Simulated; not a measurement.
Species: CH₈N₂Si, SMILES `CN[SiH2]N` (charge 0, multiplicity 1), formula CH$_{8}$N$_{2}$Si.

How many basis functions does frozen-core CCSD(T)/cc-pVTZ // B3LYP-D3(BJ)/def2-TZVP use, how many core orbitals are frozen, and how many electrons are correlated?

236 basis functions and 8 frozen orbitals, which leaves 26 correlated electrons. Core time is of the order of minutes.
